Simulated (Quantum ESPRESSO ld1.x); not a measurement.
The numbers below are computed, except where a source is named.
Rh2+, 43 electrons, occupied as [Kr] 4d7. Level of theory: scalar-relativistic Kohn-Sham, LDA (Slater exchange, Perdew-Zunger correlation), spin-polarised, spherical densities, point nucleus; open shells are filled with parallel spins first (ld1.x of Quantum ESPRESSO 7.5).

Radial electron density D(r) = 4 pi r^2 rho(r):

r (bohr),D(r) (e/bohr),spin D(r)
0.001115,1.290,-0.0000208
0.001476,2.120,-0.0000342
0.001968,3.493,-0.0000563
0.002604,5.598,-0.0000900
0.003473,8.919,-0.000143
0.004596,13.68,-0.000218
0.006129,20.53,-0.000326
0.00811,29.17,-0.000461
0.01082,39.47,-0.000621
0.01431,49.16,-0.000776
0.01909,55.96,-0.000905
0.02526,56.97,-0.000958
0.03369,52.71,-0.000716
0.04457,49.00,0.00108
0.05945,53.52,0.00994
0.07866,65.57,0.0406
0.1049,71.72,0.126
0.1388,61.08,0.289
0.1851,47.60,0.500
0.245,51.17,0.579
0.3267,56.02,0.343
0.4323,39.47,0.0128
0.5766,18.64,0.259
0.7629,14.72,1.32
1.017,15.14,2.31
1.346,9.982,2.19
1.796,4.176,1.26
2.376,1.279,0.462
3.169,0.2498,0.0908
4.193,0.02719,0.00867
5.592,0.001092,0.000266

D(r) has 4 maxima, at r = 0.0229, 0.102, 0.306, 0.917 bohr, and minima at 0.0457, 0.199, 0.716 bohr, inside which lie 2.02, 11.09, 29.14 electrons.

Cost: the run behind this took 0.85 s on one thread (processor not recorded).
